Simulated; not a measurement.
Species: the thallium ion Tl4+. Configuration: [Xe] 4f14 5d8 6p1 (not the ground configuration). Calculated with a radial shooting solver on a logarithmic mesh with Libxc functionals: Dirac Kohn-Sham, revPBE, spin-unpolarised, spherical densities, finite nucleus; open shells fill j = l - 1/2 first; Fermi nuclear charge, rms radius 5.4759 fm.

X-ray form factor f0, the Fourier transform of the density (f0(0) = 77):

| sin(theta)/lambda (1/angstrom) | f0 (electrons) |
|---|---|
| 0.05 | 76.327 |
| 0.1 | 74.429 |
| 0.15 | 71.614 |
| 0.2 | 68.246 |
| 0.25 | 64.639 |
| 0.3 | 61.016 |
| 0.4 | 54.226 |
| 0.5 | 48.370 |
| 0.6 | 43.457 |
| 0.8 | 35.704 |
| 1 | 29.660 |
| 1.25 | 23.806 |
| 1.5 | 19.683 |
| 2 | 15.141 |

Cost: the calculation behind this took 0.17 s (wall time) on one thread (processor not recorded).
